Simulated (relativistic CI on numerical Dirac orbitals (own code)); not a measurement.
Method of calculation: Dirac-Coulomb-Breit CI, separate exchange-only KLI orbitals for each configuration, model QED (radiative potential, 1s self-energy scaled to tabulated hydrogen-like ionisation energies), unscaled Slater integrals (own radial code, finite nucleus).

Configuration list (outside the closed core [Kr] 4d10): 4f14.5s2.5p6, 4f14.5s2.5p5.5d, 4f14.5s.5p6.5d, 4f14.5s2.5p5.5f, 4f14.5s2.5p5.5g, 4f14.5s.5p6.5f, 4f14.5s2.5p5.6s, 4f14.5s.5p6.5g, 4f14.5s2.5p5.6p, 4f13.5s2.5p6.5d, 4f14.5s.5p6.6s, 4f14.5s2.5p5.6d, 4f14.5s.5p6.6p, 4f14.5s2.5p5.6f, 4f14.5p6.5d.5f, 4f14.5s2.5p5.7s, 4f14.5p6.5d2, 4f14.5p5.5d3, 4f14.5p5.5d2.5f, 4f14.5p5.5d2.5g, 4f14.5p5.5d2.6s, 4f14.5p6.5f2, 4f14.5p5.5d.5f2, 4f14.5p5.5f3, 4f14.5p5.5f2.5g, 4f14.5p5.5f2.6s, 4f14.5p6.5g2, 4f14.5p5.5d.5g2, 4f14.5p5.5f.5g2, 4f14.5p5.5g3, 4f14.5p5.5g2.6s. Double excitations out of closed p, d and f shells are left out; levels of such configurations are missing from the list, as are those of other unlisted configurations, and high levels can miss mixing partners. These lack a partner that the ground configuration has and come out too high: 4f14.5s2.5p5.6p, 4f13.5s2.5p6.5d, 4f14.5s2.5p5.6d, 4f14.5s2.5p5.6f, 4f14.5s2.5p5.7s.

At this charge energies of transitions that change n are usually good to better than 1 %, and those within a shell (Δn = 0) to a few per cent.

Outline of the computed level scheme of Es XXXII. Lowest level of each configuration: 4f14.5s2.5p6 1S_0 at 0.000 eV; 4f14.5s2.5p5.5d 3P°_0 at 118.679 eV; 4f14.5s2.5p5.5f 3D_1 at 294.610 eV; 4f14.5s.5p6.5d 3D_1 at 327.591 eV; 4f14.5s2.5p5.6s 3P°_2 at 334.681 eV; 4f14.5s2.5p5.6p 3P_1 at 374.240 eV; 4f14.5s2.5p5.5g 3F°_2 at 448.539 eV.

Some strong electric-dipole decays among the lowest 45 levels: 4f14.5s2.5p5.5d 1P°_1 → 4f14.5s2.5p6 1S_0 (3.4e+12 s⁻¹); 4f14.5s2.5p5.6s 1P°_1 → 4f14.5s2.5p6 1S_0 (1.8e+12 s⁻¹); 4f14.5s.5p6.5d 3D_1 → 4f14.5s2.5p5.5d 3P°_1 (1.2e+12 s⁻¹); 4f14.5s.5p6.5d 3D_2 → 4f14.5s2.5p5.5d 3F°_3 (1.2e+12 s⁻¹); 4f14.5s2.5p5.5d 1P°_1 → 4f14.5s2.5p6 1S_0 (1.2e+12 s⁻¹); 4f14.5s.5p6.5d 3D_3 → 4f14.5s2.5p5.5d 3F°_4 (1.1e+12 s⁻¹); 4f14.5s2.5p5.5f 3G_3 → 4f14.5s2.5p5.5d 3F°_2 (9.9e+11 s⁻¹); 4f14.5s2.5p5.6p 3D_2 → 4f14.5s2.5p5.5d 3F°_3 (9.9e+11 s⁻¹).

LS names give the leading component of a level, which can be under half, so a name can repeat, a term be missing and a line seem to break the LS rules.

Run time: the calculation behind this needed 5.5 s on one thread of AMD EPYC 9R14 (Zen 4). The host was shared with other jobs, which can slow a run.
